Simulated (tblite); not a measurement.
Compound: C₅H₇N₃O.
Bonds: C1–C2, C2–N3 (aromatic), N3–N4 (aromatic), N4–C5 (aromatic), C5–C6, C6–O7 (double), C5–N8 (aromatic), N8–C9, C2–N8 (aromatic). Hydrogens: H10, H11, H12 on C1; H13 on C6; H14, H15, H16 on C9.

Computed with GFN2-xTB (tblite), gas phase: L-BFGS steps from a force-field or distance-geometry start until the largest atomic force falls under 0.01 eV/Å.

Step 0: E = -737.1976 eV
```
atom  x, y, z in Å  |  force x, y, z in eV/Å
C1     -2.2012   -0.8653   -0.0229   -0.745   0.043   0.037
C2     -0.7499   -0.9199   -0.2357    1.746  -0.275  -0.041
N3     -0.0550   -1.9657   -0.6636    1.039   0.978  -0.043
N4      1.2629   -1.6101   -0.7230   -1.594  -0.719   0.173
C5      1.3749   -0.3739   -0.2937   -0.374  -0.563  -0.316
C6      2.6302    0.3136   -0.2253    0.669   1.983   0.688
O7      2.7867    1.4773    0.1527   -0.376  -1.484  -0.484
N8      0.1358    0.1081    0.0218   -1.079  -0.067   0.034
C9     -0.1668    1.4203    0.5092   -0.346   0.189  -0.047
H10    -2.6791   -1.8171   -0.2867    0.385   0.210   0.007
H11    -2.6590   -0.0840   -0.6478    0.170  -0.148   0.189
H12    -2.4511   -0.6591    1.0277    0.171   0.026  -0.251
H13     3.5031   -0.2819   -0.5266   -0.151  -0.195  -0.081
H14     0.3635    1.5736    1.4487    0.081   0.212  -0.051
H15     0.1452    2.1630   -0.2368    0.029  -0.059   0.295
H16    -1.2478    1.5301    0.6904    0.376  -0.130  -0.109
```

Step 1: E = -737.2665 eV
```
atom  x, y, z in Å  |  force x, y, z in eV/Å
C1     -2.2118   -0.8647   -0.0223    0.404  -0.051  -0.074
C2     -0.7250   -0.9238   -0.2363   -0.692   0.271   0.341
N3     -0.0401   -1.9518   -0.6642    0.059  -0.359  -0.277
N4      1.2402   -1.6204   -0.7205    0.044  -0.129   0.091
C5      1.3696   -0.3820   -0.2982    0.051   0.098  -0.090
C6      2.6397    0.3420   -0.2155   -0.370  -2.224  -0.643
O7      2.7813    1.4561    0.1458    0.131   2.171   0.705
N8      0.1204    0.1071    0.0223    0.065   0.142  -0.018
C9     -0.1718    1.4230    0.5086   -0.083   0.009   0.044
H10    -2.6736   -1.8141   -0.2866    0.236   0.017  -0.041
H11    -2.6565   -0.0861   -0.6451    0.091  -0.015   0.056
H12    -2.4487   -0.6587    1.0241    0.121   0.039  -0.094
H13     3.5010   -0.2847   -0.5277   -0.182  -0.090  -0.032
H14     0.3646    1.5767    1.4479    0.023   0.165  -0.109
H15     0.1456    2.1621   -0.2326    0.038   0.002   0.184
H16    -1.2424    1.5282    0.6889    0.065  -0.046  -0.044
```

**Question.** Estimate the geometry and energy of step 2. (The exact step hangs on the optimiser's Hessian estimate; all steps are aligned on step 1, rigid shifts and turns removed.)

**Answer.** E = -737.3038 eV, largest force 0.547 eV/Å
```
atom  x, y, z in Å  |  force x, y, z in eV/Å
C1     -2.2096   -0.8651   -0.0229    0.309  -0.021  -0.037
C2     -0.7278   -0.9219   -0.2332   -0.376   0.126   0.201
N3     -0.0375   -1.9531   -0.6669   -0.185  -0.203  -0.147
N4      1.2373   -1.6231   -0.7193    0.124  -0.097   0.051
C5      1.3693   -0.3822   -0.2997    0.002   0.091  -0.054
C6      2.6377    0.3254   -0.2200   -0.151   0.476   0.224
O7      2.7818    1.4731    0.1514   -0.182  -0.442  -0.137
N8      0.1188    0.1083    0.0222    0.095   0.050  -0.040
C9     -0.1733    1.4234    0.5089    0.002  -0.007   0.048
H10    -2.6707   -1.8135   -0.2870    0.217  -0.020  -0.051
H11    -2.6554   -0.0865   -0.6442    0.082  -0.001   0.038
H12    -2.4472   -0.6583    1.0227    0.106   0.038  -0.070
H13     3.4990   -0.2859   -0.5282   -0.085  -0.136  -0.052
H14     0.3650    1.5786    1.4468    0.024   0.152  -0.100
H15     0.1460    2.1620   -0.2303    0.046   0.022   0.150
H16    -1.2410    1.5275    0.6882   -0.027  -0.029  -0.024
```

The energy changes by -0.0374 eV. The first-order estimate −F·Δx gives -0.0907 eV and the mean of the old and new forces, exact on a quadratic surface, -0.0393 eV. The step makes an angle of 14° with the force vector and moves no atom by more than 0.018 Å.

The cost below is that of the whole relaxation. On one thread, Arm Neoverse V2 (aarch64), no GPU, shared host with 96 logical CPUs at a one-minute load of 54, this took 0.13 s wall.
